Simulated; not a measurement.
Two members of one family (Oligo(thiophene), dithiol), computed with an electronic-structure code in the gas phase. Binding counts from free atoms in the multiplicity of their measured ground term, without zero-point energy. The structures are stationary points that may keep the symmetry of their start.

First: Sc1ccc(-c2ccc(-c3ccc(-c4ccc(S)s4)s3)s2)s1 (singlet, charge 0, PBE-D4/def2-SVP geometry).

```csv
atom,x (Å),y (Å),z (Å)
S1,-0.160,-3.060,8.310
C2,-0.106,-2.840,6.564
C3,-0.311,-3.810,5.590
C4,-0.307,-3.287,4.271
C5,-0.097,-1.907,4.218
C6,0.002,-1.048,3.064
C7,0.334,0.307,2.996
C8,0.334,0.824,1.680
C9,0.000,-0.123,0.709
C10,-0.103,0.034,-0.719
C11,-0.433,-0.910,-1.694
C12,-0.437,-0.389,-3.008
C13,-0.110,0.967,-3.073
C14,-0.013,1.830,-4.223
C15,0.335,3.176,-4.298
C16,0.323,3.701,-5.618
C17,-0.037,2.755,-6.569
S18,-0.196,2.900,-8.319
S19,-0.361,1.206,-5.830
S20,0.204,1.593,-1.465
S21,-0.320,-1.675,1.459
S22,0.059,-1.255,5.837
H23,1.153,-2.774,8.573
H24,-0.445,-4.871,5.841
H25,-0.431,-3.900,3.368
H26,0.579,0.900,3.888
H27,0.574,1.867,1.430
H28,-0.665,-1.955,-1.448
H29,-0.670,-0.984,-3.902
H30,0.596,3.769,-3.410
H31,0.572,4.741,-5.869
H32,0.134,4.220,-8.352
```

| level | HOMO (eV) | LUMO (eV) | gap (eV) | binding per atom (eV) |
| --- | --- | --- | --- | --- |
| PBE-D4/def2-SVP | -4.49 | -2.73 | 1.76 | 5.22 |
| PBE0-D4/def2-SVP | -5.31 | -2.23 | 3.08 | 5.07 |

Second: Sc1ccc(-c2ccc(-c3ccc(-c4ccc(-c5ccc(-c6ccc(S)s6)s5)s4)s3)s2)s1 (singlet, charge 0, PBE-D4/def2-SVP geometry).

Cartesian coordinates in Å:
```
S 2.352 7.224 9.860
C 2.610 6.210 8.443
C 3.798 6.036 7.747
C 3.651 5.244 6.580
C 2.345 4.796 6.371
C 1.831 3.949 5.322
C 0.536 3.464 5.133
C 0.397 2.654 3.983
C 1.584 2.501 3.262
C 1.824 1.761 2.051
C 3.011 1.595 1.333
C 2.867 0.799 0.175
C 1.563 0.335 -0.024
C 1.059 -0.490 -1.092
C 1.769 -1.082 -2.142
C 0.955 -1.830 -3.020
C -0.398 -1.832 -2.667
C -1.510 -2.477 -3.314
C -2.847 -2.546 -2.912
C -3.668 -3.279 -3.798
C -2.980 -3.785 -4.903
C -3.499 -4.567 -6.001
C -4.835 -4.790 -6.342
C -4.997 -5.653 -7.456
C -3.791 -6.095 -7.988
S -3.567 -7.058 -9.446
S -2.439 -5.419 -7.104
S -1.291 -3.325 -4.832
S -0.646 -0.875 -1.219
S 0.514 0.905 1.260
S 2.885 3.384 4.039
S 1.285 5.408 7.626
H 1.985 6.234 10.729
H 4.748 6.468 8.092
H 4.480 4.980 5.908
H -0.288 3.696 5.822
H -0.547 2.185 3.674
H 3.961 2.047 1.651
H 3.691 0.568 -0.514
H 2.855 -0.976 -2.257
H 1.336 -2.372 -3.897
H -3.209 -2.083 -1.981
H -4.738 -3.459 -3.634
H -5.671 -4.335 -5.793
H -5.966 -5.958 -7.873
H -3.004 -8.157 -8.853
```

Estimate the same table for the second.


```csv
level,HOMO (eV),LUMO (eV),gap (eV),binding per atom (eV)
PBE-D4/def2-SVP,-4.49,-2.99,1.50,5.34
PBE0-D4/def2-SVP,-5.24,-2.52,2.73,5.19
```

Time and hardware: 13 timed runs behind this (inputs of 32 to 46 atoms) took 4.5 s to 1.9 min of wall time each (median 8 s), on one NVIDIA H100 GPU, with 2 threads of AMD EPYC 7R13. Of these: PBE-D4/def2-SVP single point (5 runs), 4.5 to 8.5 s each; PBE0-D4/def2-SVP single point (5 runs), 4.8 to 21 s each; PBE-D4/def2-SVP relaxation (2 runs), 60 s to 1.9 min each. Launch command of the longest: `dft run in.yaml --threads 2 --pin off --events-out ev --progress --plain --max-ram 20480MiB --backend cuda --devices 0, --max-vram 18GiB`. This isn't a like-for-like benchmark. The hosts and some GPUs were shared, so the times are rough. The program was a development build.
